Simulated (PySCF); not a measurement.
A PySCF script (with the pyscf-properties extension) for the NMR shieldings of SMILES [SiH2]([SiH2]S)c1ccccn1, C5H9NSSi2, on a GFN2-xTB geometry:

```python
import basis_set_exchange as bse
import numpy as np
from pyscf import gto, dft
from pyscf.prop import nmr

atoms = """
S    -2.645892    2.065334    0.424940
Si   -3.055510    0.112698   -0.369459
Si   -1.165056   -0.721797   -1.408895
C     0.369059   -0.341964   -0.354241
C     1.442898   -1.212764   -0.198949
C     2.522987   -0.833055    0.579431
C     2.502493    0.413653    1.185040
C     1.390930    1.216625    0.983762
N     0.360731    0.851338    0.242168
H    -1.323889    1.885353    0.472624
H    -3.537088   -0.702662    0.749603
H    -4.187527    0.321895   -1.268569
H    -1.204798   -2.180327   -1.577421
H    -0.903667   -0.146981   -2.734599
H     1.421463   -2.175789   -0.686503
H     3.366971   -1.495316    0.712485
H     3.321964    0.753254    1.799097
H     1.315171    2.196823    1.437830
"""
names = dict.fromkeys(["S", "Si", "C", "N", "H"], "pcSseg-1")
basis = {el: gto.basis.parse(bse.get_basis(n, elements=[el], fmt="nwchem")) for el, n in names.items()}
mol = gto.M(atom=atoms, basis=basis, charge=0, verbose=0)
mf = dft.RKS(mol, xc="PBE0")
mf.grids.level = 2
mf.grids.alignment = dft.numint.BLKSIZE   # the property module wants whole blocks of grid points
mf.conv_tol = 1e-9
mf.kernel()

calc = nmr.RKS(mf)   # GIAO
C = mf.mo_coeff
Co = C[:, mf.mo_occ > 0]
resp = mf.gen_response(singlet=True, hermi=2)
def vind(x):   # induced exchange potential for any number of trial vectors
    d = np.einsum("pi,xij,qj->xpq", C, 2 * x.reshape(-1, C.shape[1], Co.shape[1]), Co, optimize=True)
    return np.einsum("xpq,pi,qj->xij", resp(d - d.transpose(0, 2, 1)), C, Co, optimize=True).ravel()
mo1, _ = nmr.rhf.solve_mo1(calc, with_cphf=vind)
sigma = calc.kernel(mo1)
for i, s in enumerate(sigma):   # ppm
    w = np.linalg.eigvalsh((s + s.T) / 2)
    print("%2d %-2s iso %8.1f  s11 %8.1f  s22 %8.1f  s33 %8.1f" % (i, mol.atom_pure_symbol(i), w.mean(), *w))
```

**Question.** What are the results?

**Answer.** 
```
 0 S  iso    830.6  s11    759.0  s22    785.9  s33    946.8
 1 Si iso    411.6  s11    372.8  s22    398.8  s33    463.3
 2 Si iso    441.8  s11    421.8  s22    441.4  s33    462.2
 3 C  iso     17.3  s11    -80.2  s22    -14.9  s33    146.8
 4 C  iso     48.0  s11    -73.5  s22     49.5  s33    167.8
 5 C  iso     45.8  s11    -70.5  s22     25.4  s33    182.6
 6 C  iso     58.0  s11    -56.2  s22     50.7  s33    179.4
 7 C  iso     32.8  s11    -81.0  s22     27.8  s33    151.7
 8 N  iso    -99.0  s11   -403.5  s22   -187.2  s33    293.7
 9 H  iso     26.0  s11     11.1  s22     22.5  s33     44.6
10 H  iso     26.7  s11     22.3  s22     24.9  s33     32.8
11 H  iso     26.9  s11     22.7  s22     25.0  s33     32.9
12 H  iso     27.5  s11     23.4  s22     26.2  s33     32.8
13 H  iso     27.1  s11     24.1  s22     25.0  s33     32.2
14 H  iso     23.9  s11     20.5  s22     21.9  s33     29.1
15 H  iso     23.8  s11     20.6  s22     24.0  s33     26.9
16 H  iso     24.2  s11     21.4  s22     24.1  s33     27.3
17 H  iso     22.8  s11     18.4  s22     22.1  s33     27.9
```

These numbers come from an equivalent density-fitted implementation of the same equations, which agrees with the script to about 0.01 ppm for H and up to a few tenths of a ppm for heavy atoms, so last digits may differ.

**Question.** Turn these shieldings into chemical shifts. δ = σ(ref) − σ, references computed at the same level: CS2 for 33S (503.73 ppm); TMS for 29Si (349.16 ppm), 13C (186.93 ppm), 1H (31.72 ppm); NH3 for 15N (267.73 ppm).

**Answer.** Averaging equivalent atoms: S 0: -327; Si 1: -62.5; Si 2: -92.7; C 3: 169.7; C 7: 154.1; C 5: 141.1; C 4: 139.0; C 6: 128.9; N 8: 366.7; H 17: 8.94; H 15: 7.91; H 14: 7.85; H 16: 7.47; H 9: 5.68; H 10/11: 4.94; H 12/13: 4.43 ppm. Experimental scales use liquid or dissolved standards, which lie at an offset from isolated NH3 (liquid NH3: subtract about 20 ppm). Unscaled 15N shifts of sp2 nitrogen come out 20 to 40 ppm too high even then.

Size and cost of the density-fitted run: 219 basis functions, 100 s wall time on 1 thread of an Arm Neoverse N1, shared host; peak memory 1.1 GiB.
